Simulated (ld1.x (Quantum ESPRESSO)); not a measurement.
## uranium RRKJ: all-electron and pseudo phase curves

- Element: uranium (U)
- Generator: ld1.x (Quantum ESPRESSO) 7.5
- Type: norm-conserving RRKJ (Kleinman–Bylander form)
- Functional: PBE
- Relativity: scalar-relativistic
- Frozen core: [Xe] 4f14 5d10
- Valence charge: 14
- Reference configuration: 5f3 6s2 6p6 6d1 7s1 7p1
- Partial waves: 6s (bound): rc 2.35 bohr; 6p (bound): rc 3.00 bohr; 5f (bound): rc 1.80 bohr; 6d (bound): rc 3.90 bohr
- Local potential: the d channel
- Core correction: Bessel-smoothed model core inside 0.95 bohr

Occupied shells without a wave of their own: 7p, 7s. They enter only through the test configuration that unscreens the potential, and ld1.x also counts them in the model core charge.

The phase is arctan(r·u′/u) with u = r·R(r), unwrapped; energies in Ry, scanned from -6 to 5 Ry. A pole is an energy at which the radial function vanishes at the test radius. The pseudo phase is shifted by a multiple of π to meet the all-electron one at the reference energy, and phase errors are pseudo minus all-electron; the curves can meet again beyond the range given. Levels narrower than the energy grid can be missing from the lists of poles.

```json
{"channel": "s", "radius (bohr)": "4.25", "reference energy (Ry)": "-3.62", "poles, all-electron": "0.24, 3.71", "poles, pseudo": "-0.08, 2.19", "unbroken range about the reference energy with phases within 0.05 rad": "below -0.9", "phase error 1 Ry above the reference energy (rad)": "-0.000"}
{"channel": "p", "radius (bohr)": "4.25", "reference energy (Ry)": "-1.81", "poles, all-electron": "-1.79, 1.11, 4.92", "poles, pseudo": "-1.79, 0.97, 4.26", "unbroken range about the reference energy with phases within 0.05 rad": "below -0.2", "phase error 1 Ry above the reference energy (rad)": "-0.002"}
{"channel": "d", "radius (bohr)": "4.25", "reference energy (Ry)": "-0.25", "poles, all-electron": "-0.03, 2.56", "poles, pseudo": "-0.03, 2.46", "unbroken range about the reference energy with phases within 0.05 rad": "below 1.0", "phase error 1 Ry above the reference energy (rad)": "-0.010"}
{"channel": "f", "radius (bohr)": "4.25", "reference energy (Ry)": "-0.35", "poles, all-electron": "-0.33, 1.72, 4.80", "poles, pseudo": "-0.33, 1.81", "unbroken range about the reference energy with phases within 0.05 rad": "below 0.6", "phase error 1 Ry above the reference energy (rad)": "+0.083"}
```

The potential misses its own reference levels by up to 1.2 eV, so it is not fit for use. ld1.x takes every shell without a wave as core, so the model core holds the 7p, 7s electrons as well and exchange and correlation see them twice. This cancels in the reference configuration, but the file is broken for other ones, and its errors say nothing about a proper core correction.

Phases in the d channel:

```
E (Ry)  all-electron  pseudo
 -6.00         1.473   1.473
 -5.48         1.469   1.469
 -4.96         1.463   1.463
 -4.44         1.457   1.457
 -3.92         1.449   1.449
 -3.40         1.440   1.440
 -2.88         1.428   1.428
 -2.36         1.411   1.411
 -1.84         1.387   1.387
 -1.32         1.345   1.345
 -0.80         1.242   1.242
 -0.28        -0.730  -0.730
  0.24        -1.735  -1.736
  0.76        -2.100  -2.111
  1.28        -4.067  -4.111
  1.80        -4.560  -4.574
  2.32        -4.679  -4.691
  2.84        -4.748  -4.765
  3.36        -4.819  -4.856
  3.88        -4.954  -5.138
  4.40        -5.936  -7.334
  4.92        -7.572  -7.707
```

Cost: the run behind this took 5.6 s on one thread (processor not recorded).
